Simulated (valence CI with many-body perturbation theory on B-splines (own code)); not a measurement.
**Hs103+: fill in the table**

Calculated by configuration interaction combined with many-body perturbation theory (CI+MBPT): three valence electrons over a frozen Dirac-Fock core [He], radial functions for each j: 11 s, 11 p, 10 d, 8 f, 5 g, 2 h, with the one-electron correlation potential Σ1 (screened to all orders), the two-electron term Σ2, the three-electron term Σ3, Breit, model QED; selected single and double excitations, second order for the rest, scaled by the run's own slope (own B-spline code, finite nucleus).

The last digits are not significant, and no measured levels were compared; by estimate large intervals hold to a few tenths of a per cent, small ones and those within an open d or f shell to about a per cent.

```tsv
Level	E (× 10³ cm⁻¹)
(2s^2 2p1/2) J=1/2	0.00
(2s 2p1/2^2) J=1/2	?
(2s^2 2p3/2) J=3/2	?
(2s 2p1/2 2p3/2) J=3/2 [a]	78135
(2s 2p1/2 2p3/2) J=5/2	78435
(2s 2p1/2 2p3/2) J=3/2 [b]	79581
(2s 2p1/2 2p3/2) J=1/2	79623
(2p1/2^2 2p3/2) J=3/2	83761
(2s 2p3/2^2) J=5/2	153730
(2s 2p3/2^2) J=1/2	155300
(2s 2p3/2^2) J=3/2	155310
(2p1/2 2p3/2^2) J=3/2	158350
(2p1/2 2p3/2^2) J=5/2	158450
(2p1/2 2p3/2^2) J=1/2	?
(2s^2 3s) J=1/2	224570
(2s^2 3p1/2) J=1/2	225810
(2s 2p1/2 3s) J=1/2 [a]	?
(2s 2p1/2 3s) J=3/2	?
(2s 2p1/2 3s) J=1/2 [b]	?
(2s 2p1/2 3p1/2) J=1/2 [a]	228170
```

Levels are named by their leading jj configuration (3d3/2^4 stands for four electrons in 3d with j = 3/2), which in mixed levels can hold well under half, so a name can repeat and another be missing. Letters in brackets count levels of one name in rising energy.

The levels stand in rising order. What does the calculation give for the missing energies?

(2s 2p1/2^2) J=1/2 4151.4; (2s^2 2p3/2) J=3/2 75365; (2p1/2 2p3/2^2) J=1/2 159350; (2s 2p1/2 3s) J=1/2 [a] 227170; (2s 2p1/2 3s) J=3/2 227430; (2s 2p1/2 3s) J=1/2 [b] 228020.

Time and hardware: the run behind this took 88 s of wall time on one thread of Arm Neoverse V1. The host was shared with other jobs.
